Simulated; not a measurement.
`F[Si@@H](Cl)[Si@@H](F)Cl` → `F[SiH](F)Cl` + `[SiH]Cl` at 400 K and 1 bar (silylene formation by 1,1-elimination).

Program: an electronic-structure code. Geometries: PBE0-D4/def2-TZVP. ΔE: electronic, gas phase. CBS: MP2 limit from def2 TZ/QZ plus the TZ coupled-cluster correction, frozen cores. This one scheme is used for every species. Each species was taken in one conformer, which may not be the lowest.

```json
{"species": "`F[Si@@H](Cl)[Si@@H](F)Cl`", "CCSD(T)/CBS energy (Eh)": "-1698.73389", "H − E (kJ/mol)": "110.1", "S (J/(mol·K))": "429.7"}
{"species": "`F[SiH](F)Cl`", "CCSD(T)/CBS energy (Eh)": "-949.23245", "H − E (kJ/mol)": "65.7", "S (J/(mol·K))": "320.7"}
{"species": "`[SiH]Cl`", "CCSD(T)/CBS energy (Eh)": "-749.43948", "H − E (kJ/mol)": "35.1", "S (J/(mol·K))": "263.9"}
```

H − E and S are ideal-gas, rigid-rotor, harmonic terms from PBE0-D4/def2-TZVP, for one conformer and one mirror image of each species. 1 Eh = 2625.50 kJ/mol, R = 8.31446 J/(mol·K).

By hand: ΔE, ΔH, ΔS and ΔG.

ΔE = (-949.23245) + (-749.43948) − (-1698.73389) = 0.06196 Eh = 162.7 kJ/mol. Δ(H − E) = 65.7 + 35.1 − 110.1 = -9.3, so ΔH = 153.4 kJ/mol. ΔS = 320.7 + 263.9 − 429.7 = 154.9 J/(mol·K). ΔG = 153.4 − 400 × (154.9)/1000 = 91.4 kJ/mol.

By hand: the equilibrium constant, and the temperature at which ΔG would vanish if ΔH and ΔS stayed fixed.

log₁₀ K = −ΔG/(RT ln 10) = -11.9. ΔG = 0 at ΔH/ΔS = 990 K.

The number of gas molecules changes by +1, which sets the sign of ΔS. A doubt of 5 kJ/mol in ΔE shifts log₁₀ K by 0.7 here. Other conformers and mirror images would add mixing entropy, several J/(mol·K) or more a flexible species. Modes under 60 cm⁻¹, often nearly free rotors, make the harmonic entropy too high. These are equilibria of isolated gas molecules and say nothing of rates. Largest T1 diagnostic: 0.013 (customary marks: 0.02 for closed shells, 0.045 for open ones).

Wall times of runs on species here (3 to 8 atoms): PBE0-D4/def2-TZVP relaxation (3 runs), 5.5 to 57 s each; PBE0-D4/def2-TZVP vibrational analysis (3 runs), 11 s to 2.7 min each. They ran on 2 to 4 threads of Arm Neoverse V1 (where recorded). Some hosts were shared, and the program was a development build.
